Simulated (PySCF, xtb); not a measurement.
C3H8BCl, SMILES CC(C)BCl.

xtb with GFN2-xTB at its own geometry gives an orbital gap of 3.90 eV and a dipole moment of 1.54 D.

Coordinates come from a ωB97X-D3(BJ)/def2-SVP optimisation. The values are those of a single conformer.

Task: What does M06-2X/def2-TZVP (PySCF) give? (An estimate is asked for; the answer gives what the named calculation found.)

Result: gap 9.10 eV (levels -9.45 and -0.34 eV), dipole 1.36 D.
